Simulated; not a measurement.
Results of a calculation; reference values are marked as such.
All-electron atom: neutral livermorium in [Rn] 5f14 6d9.75 7s2 7p4 7d0.25 (fractional occupations, a model configuration). Level of theory: Dirac Kohn-Sham, LDA (Slater exchange, Perdew-Wang correlation), spin-unpolarised, spherical densities, finite nucleus; open shells fill j = l - 1/2 first; Fermi nuclear charge, rms radius 6.12 fm (estimated from 0.836 A^(1/3) + 0.57 fm) (a radial shooting solver on a logarithmic mesh with Libxc functionals).

Normalised radial functions P(r) = r R(r) (large component), r in bohr:

r            6d5/2    7p3/2    7d5/2
0.0004332   0.0000   0.0003   0.0000
0.000631    0.0000   0.0005   0.0000
0.000919    0.0000   0.0010   0.0000
0.001349    0.0000   0.0019   0.0000
0.001965    0.0001   0.0036   0.0000
0.002862    0.0004   0.0068   0.0000
0.004168    0.0011   0.0124   0.0000
0.00612     0.0031   0.0221   0.0001
0.008913    0.0081   0.0365   0.0002
0.01298     0.0205   0.0551   0.0006
0.01891     0.0484   0.0715   0.0013
0.02776     0.1042   0.0693   0.0028
0.04043     0.1872   0.0268   0.0051
0.05888     0.2571  -0.0531   0.0070
0.08576     0.2016  -0.0988   0.0055
0.1259     -0.0750  -0.0079  -0.0021
0.1834     -0.3414   0.1283  -0.0093
0.2671     -0.1269   0.0358  -0.0033
0.389       0.4199  -0.1789   0.0115
0.5711      0.3225  -0.0236   0.0082
0.8318     -0.4960   0.2771  -0.0143
1.211      -0.9668   0.1063  -0.0231
1.764      -0.7207  -0.3735  -0.0039
2.57       -0.2941  -0.6219   0.0298
3.773      -0.0633  -0.5019   0.0657
5.495      -0.0065  -0.2400   0.0972
8.003      -0.0002  -0.0630   0.1282
11.66      0.0000  -0.0079   0.1790
17.11      0.0000  -0.0003   0.2358
24.92      0.0000  0.0000   0.1957
36.3       0.0000  0.0000   0.0668
52.87       0.0000  0.0000   0.0073

6d5/2: eigenvalue -24.830 eV, 3 radial nodes at r = 0.116, 0.291, 0.672 bohr, <r> = 1.45 bohr, 90 % of the charge inside 2.14 bohr. 7p3/2: eigenvalue -5.132 eV, 5 radial nodes at r = 0.0464, 0.128, 0.282, 0.586, 1.32 bohr, <r> = 3.28 bohr, 90 % of the charge inside 4.91 bohr. 7d5/2 (empty): eigenvalue -0.273 eV, 4 radial nodes at r = 0.116, 0.290, 0.662, 1.85 bohr, <r> = 19.6 bohr, 90 % of the charge inside 28.9 bohr.

Time and hardware: the calculation behind this took 0.25 s (wall time) on one thread (processor not recorded).
